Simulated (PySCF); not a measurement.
**Substituent chemical shifts**

Parent skeleton `[CH2:1]=[CH:2][O:3][SiH3:4]`; one hydrogen on atom 2 is replaced by X. Hydrogens on one atom are averaged.

- PBE0-D3(BJ)/def2-SVP geometry
- shielding tensors at PBE0/pcSseg-1 (GIAO)
- program: PySCF 2.14.0 with density-fitted response routines
- single conformer, non-relativistic Hamiltonian, no solvent model, one averaged value for each set of equivalent atoms

References, each an isolated molecule treated in the same way: ¹³C (σref 184.41) and ²⁹Si (σref 351.99) and ¹H (σref 31.27) against TMS; ¹⁷O (σref 334.56) vs H2O.

Parent (X = H): C1 94.3, C2 158.7, O3 105.5, Si4 -36.8, H(C1) 4.31, H(Si4) 4.86 ppm. Effects are Δδ = δ(X) − δ(H), positive for deshielding.

(1) Give Δδ (ppm) for X = N=CH2, cPr, CH2F, CF3, CHCl2.

(2) Which position responds most, and to which substituents?

## Answers

(1) 
| X | SMILES | C1 | C2 | O3 | Si4 | H(C1) | H(Si4) |
| --- | --- | --- | --- | --- | --- | --- | --- |
| N=CH2 | C=NC(=C)O[SiH3] | -16.0 | +11.2 | +10.1 | -0.1 | -0.29 | -0.07 |
| cPr | C=C(O[SiH3])C1CC1 | -14.8 | +16.9 | +16.4 | -0.9 | -0.64 | -0.02 |
| CH2F | C=C(CF)O[SiH3] | +1.2 | +0.6 | -17.8 | -2.1 | +0.56 | +0.13 |
| CF3 | C=C(O[SiH3])C(F)(F)F | +10.2 | -4.8 | -22.7 | +9.5 | +0.95 | +0.09 |
| CHCl2 | C=C(O[SiH3])C(Cl)Cl | +2.2 | +6.6 | +0.6 | +4.7 | +0.68 | +0.05 |

(2) O3: from -22.7 ppm with CF3 to +16.4 ppm with cPr.

Experimental scales use liquid or dissolved standards, which lie at an offset from isolated H2O (liquid H2O: subtract about 36 ppm).

Run times: 6 timed runs behind this (PBE0/pcSseg-1 NMR shielding; inputs of 10 to 17 atoms) needed 6.1 to 39 s of wall time each (median 25 s), on one thread of various Arm Neoverse processors. The hosts were shared with other jobs, which can slow a run.
